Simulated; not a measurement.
The gradient vanishes at this geometry of H7NSi3, reached from a start meant as H7NSi3 (point group Cs).

```xyz
11

N      0.0000    -1.3565     0.5763
Si    -1.2384    -0.2045     0.1441
Si     0.0000     1.9423     0.2770
Si     1.2384    -0.2045     0.1441
H      0.0000    -2.3624     0.4177
H     -1.9631    -0.6137    -1.1039
H     -2.2622     0.1164     1.1871
H     -1.0355     1.5900    -0.8628
H      1.0355     1.5900    -0.8628
H      2.2622     0.1164     1.1871
H      1.9631    -0.6137    -1.1039
```
Charge 0, spin multiplicity 1.

Question: Minimum or saddle, according to PBE/def2-TZVP, restricted as run?

Answer: First-order saddle, 385i cm⁻¹. Vibrational wavenumbers (cm⁻¹): 385i, 131, 276, 295, 381, 382, 403, 533, 611, 619, 649, 685, 722, 760, 808, 817, 908, 938, 970, 1010, 1815, 1817, 2119, 2126, 2142, 2146, 3486. The lowest imaginary mode moves mainly H8, H9. Stepping along it and relaxing lowers the energy by 41.4 kcal/mol: it rearranges (lost Si2–Si4), SMILES N1[SiH2][SiH2][SiH2]1, and the point group is then C2v (minimum).
